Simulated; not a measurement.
The numbers below are computed, except where a source is named.
Initial-state core-level shifts of the fermium ion Fm+ when its valence configuration changes from [Rn] 5f12 7s1. Level of theory: Dirac Kohn-Sham, PBE, spin-unpolarised, spherical densities, point nucleus; open shells are shared between the two j in proportion to 2j + 1 (a radial shooting solver on a logarithmic mesh with Libxc functionals). Shifts are changes of the shell-averaged eigenvalues in eV (positive: less bound).

valence            3s       4p       4d       6s
5f12 6d1       +0.778   +0.780   +0.782   +0.904
5f11 6d1 7p1   -7.543   -7.512   -7.510   -5.673
5f12 7p1       -1.677   -1.681   -1.681   -1.744
5f11 6d1 7s1   -5.929   -5.895   -5.893   -4.030
5f13           +5.951   +5.949   +5.951   +4.756
5f11 7s2       -7.166   -7.131   -7.132   -5.363
5f11 7s1 7p1   -8.834   -8.801   -8.802   -7.057
5f10 7s1 7p2  -18.412  -18.304  -18.301  -14.220
5f10 6d2 7s1  -12.185  -12.084  -12.078   -7.904

Run times: 10 timed runs behind this needed 0.3 to 0.47 s of wall time each (median 0.38 s), on one thread (processor not recorded).
